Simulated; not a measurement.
Si2O3, relaxed as a singlet with RKS PBE-D4/def2-SVP, starting from the GFN2-xTB geometry. Force threshold 0.02 eV/Å.

The structure holds 1 bond(s) between oxygen atoms. Another isomer (singlet) lies 0.65 eV lower at PBE0-D4/def2-TZVP; other spin states weren't run for this one.

Start:

```csv
atom,x (Å),y (Å),z (Å)
Si1,0.611,-0.746,-1.124
Si2,0.188,0.595,1.343
O3,-1.109,0.534,0.361
O4,-0.891,-0.156,-0.909
O5,1.201,-0.228,0.330
```

Question: Estimate the energy that the relaxation releases and the steps that it takes.

Answer: 7.6 kcal/mol, in 6 steps; 2.6 s on 4 threads of Arm Neoverse V1 on a shared host. No frequencies were taken in this run, so the end may be a saddle point.

Question: Does the start keep its bonding and symmetry?

Answer: By distances, no bond broke or formed. The bond that changes most is Si1–O4, from 1.63 to 1.71 Å (atoms count from 1). Point group C2v at the start, C2v at the end, both within 0.05 Å.

Question: Predict the relaxed structure.

Answer: 
```xyz
5

Si    0.642   -0.774   -1.161
Si    0.204    0.614    1.392
O    -1.162    0.551    0.359
O    -0.940   -0.153   -0.936
O     1.256   -0.238    0.345
```
Bond lengths: 4 × O–Si 1.71 Å; 1 × O–O 1.49 Å.
